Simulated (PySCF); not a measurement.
Level of theory: PySCF with PBE-D3(BJ)/def2-TZVP // TPSS-D3(BJ)/def2-SVP. Gas-phase values, no solvent. One relaxed conformer stands for a flexible species; it need not be the lowest. 

Reference species: [Ta(OH)5] (neutral, multiplicity 1).

- coordination number: 5
- HOMO–LUMO gap: 5.11 eV
- mean distance from the central atom to its bonded neighbours: 1.938 Å
- HOMO: -6.89 eV

Changed species: [Ta(OH)3(CH3)2] (2 of 5 OH replaced by CH3; the reference has 0 of 5 OH replaced by CH3).

### Question
Predict the effect on the coordination number, HOMO–LUMO gap, mean distance from the central atom to its bonded neighbours and HOMO.

### Answer
the coordination number is nearly the same; the HOMO–LUMO gap decreases by 0.72 eV, to 4.39 eV; the mean distance from the central atom to its bonded neighbours rises by 0.095 Å, to 2.033 Å; the HOMO goes up by 1.03 eV, to -5.86 eV.
